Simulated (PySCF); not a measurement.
Electron correlation in Tl (thallium, neutral)

[Xe] 4f14 5d10 6s1 6p1 7s1, high-spin 4P determinant (an excited configuration). Computed with PySCF 2.14 in aug-cc-pVQZ-DK3 (10s9p7d4f2g, 118 functions), with scalar relativity by spin-free X2C-1e. Frozen: [Xe] 4f14 5d10; 3 electrons correlated.

```tsv
level	correlation energy (mhartree)
CCSD	-8.85
(T)	-0.08
CCSD(T)	-8.93
```

Diagnostics: T1 = 0.013, D1 = 0.0300, largest double amplitude 0.033.

Spin-orbit coupling, absent here, splits the open shell strongly. The outer electron is Rydberg-like, and this basis confines it to a smaller radius and binds it less than a complete one would.

Cost of the coupled-cluster step: roughly 22 core-seconds, for 3 correlated electrons.
